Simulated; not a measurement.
A set of 12 reactions (group exchange), with CCSD(T)/CBS values in kJ/mol:

```tsv
reaction	ΔE
`Cl[BH][SbH2]` + `CB[SiH3]` → `CB([SiH3])BCl` + `[SbH3]`	10.2
`[CH3][Zn][TeH]` + `[F][GeH2][Cl]` → `[CH3][Zn][Te][GeH2][F]` + HCl	-14.7
`C[Te][SiH2][SiH3]` + `FC(F)F` → `C[Te]C(F)(F)F` + `[SiH3][SiH3]`	118.8
`OCO[SiH3]` + `C=C` → `C=CCO[SiH3]` + H₂O	-35.2
`N[SiH2][SiH2]CO` + `CC(N)F` → `N[SiH2]CO` + `CC(F)[SiH2]N`	-67.7
`C[BH][GeH2][SiH3]` + `O/C=C/[SiH3]` → `O/C=C/[SiH2][SiH3]` + `C[BH][GeH3]`	30.3
`C[SiH2][SiH](C)F` + `[CH3][AlH][Cl]` → `C[SiH2][Al]([CH3])[Cl]` + `C[SiH2]F`	-12.3
`CC(C)C(C)S` + `BC(C)F` → `CBC(C)F` + `CCC(C)S`	-55.2
`NCSP` + `OC[SiH2][SiH2]O` → `O[SiH2][SiH2]P` + `NCSCO`	-4.2
`F[SiH2][SiH2]S` + `CCl` → `S[SiH2][SiH2]CCl` + H–F	128.0
`CSB[TeH]` + `N=C[SiH3]` → `N=C([SiH3])[TeH]` + `BSC`	68.1
`CSB(O)F` + CH₄ → `CSB(C)O` + H–F	132.0
```

Computed with an electronic-structure code on PBE0-D4/def2-TZVP structures; ΔE is electronic, products minus reactants. CCSD(T)/CBS is the MP2 limit (def2-TZVPP, def2-QZVPP) plus CCSD(T) − MP2 in def2-TZVPP, frozen cores. This one scheme is used for every species. Double bonds are as drawn, so ΔE can hold a change between cis and trans. DFT in def2-TZVPP. B3LYP here is the variant with VWN-RPA as its local correlation; programs differ in this. def2 core potentials past Kr. For Ge, Sb, Te outer-core shells are correlated without core-valence functions, which leaves a few kJ/mol of doubt a bond. Scalar relativity is left out up to krypton. Each species was taken in one conformer, which may not be the lowest.

(1) Give the mean, mean absolute and largest difference (level minus CCSD(T)/CBS, kJ/mol) for: PBE-D4, r2SCAN-D4, PBE0-D4, B3LYP-D4, B2PLYP, PBE, r2SCAN, PBE0, B3LYP, SCS-MP2/def2-TZVPP, CCSD/def2-TZVPP, CCSD(T)/def2-TZVPP, MP2/def2-QZVPP, SCS-MP2/def2-QZVPP. (An estimate is asked.)

The largest T1 diagnostic in the set is 0.015, for `Cl[BH][SbH2]` (customary mark 0.02).

CCSD(T)/CBS is a level of theory with its own doubt, and the functionals carry their triple-zeta basis error, so these figures describe this set and don't rank the functionals.

## Answers

(1) The calculation gave: 
```json
{"level": "PBE-D4", "mean": "-1.5", "mean absolute": "6.9", "largest": "20.7"}
{"level": "r2SCAN-D4", "mean": "0.5", "mean absolute": "6.6", "largest": "11.2"}
{"level": "PBE0-D4", "mean": "0.1", "mean absolute": "4.8", "largest": "15.9"}
{"level": "B3LYP-D4", "mean": "0.8", "mean absolute": "6.5", "largest": "11.3"}
{"level": "B2PLYP", "mean": "2.7", "mean absolute": "5.7", "largest": "13.8"}
{"level": "PBE", "mean": "0.0", "mean absolute": "7.8", "largest": "22.2"}
{"level": "r2SCAN", "mean": "0.9", "mean absolute": "7.1", "largest": "12.6"}
{"level": "PBE0", "mean": "1.5", "mean absolute": "5.6", "largest": "17.0"}
{"level": "B3LYP", "mean": "3.2", "mean absolute": "9.6", "largest": "18.5"}
{"level": "SCS-MP2/def2-TZVPP", "mean": "2.6", "mean absolute": "3.5", "largest": "7.6"}
{"level": "CCSD/def2-TZVPP", "mean": "2.3", "mean absolute": "3.5", "largest": "8.7"}
{"level": "CCSD(T)/def2-TZVPP", "mean": "1.1", "mean absolute": "2.6", "largest": "5.5"}
{"level": "MP2/def2-QZVPP", "mean": "0.5", "mean absolute": "3.2", "largest": "9.0"}
{"level": "SCS-MP2/def2-QZVPP", "mean": "2.1", "mean absolute": "3.3", "largest": "7.6"}
```

Wall times of runs on species here (2 to 18 atoms): PBE-D4/def2-TZVPP single point (47 runs), 0.2 to 11 s each on 2 to 4 threads, plus one NVIDIA H100 GPU for 2 of the runs; B3LYP-D4/def2-TZVPP single point (47 runs), 0.25 to 12 s each on 2 to 4 threads, plus one NVIDIA H100 GPU for 2 of the runs; r2SCAN-D4/def2-TZVPP single point (47 runs), 0.45 to 8.5 s each on 2 to 4 threads, plus one NVIDIA H100 GPU for 2 of the runs; PBE0-D4/def2-TZVP relaxation (47 runs), 0.65 to 73 s each on 2 to 4 threads, plus one NVIDIA H100 GPU for 2 of the runs; MP2/def2-QZVPP single point (37 runs), 7 to 42 s each on 2 to 4 threads, plus one NVIDIA H100 GPU for one of the runs; CCSD(T)/def2-TZVPP single point (45 runs), 0.25 s to 7.9 min each on 2 to 4 threads, plus one NVIDIA H100 GPU for 2 of the runs. They ran on various AMD EPYC, Arm Neoverse and Intel Xeon processors (where recorded). Some hosts and some GPUs were shared, and the program was a development build.
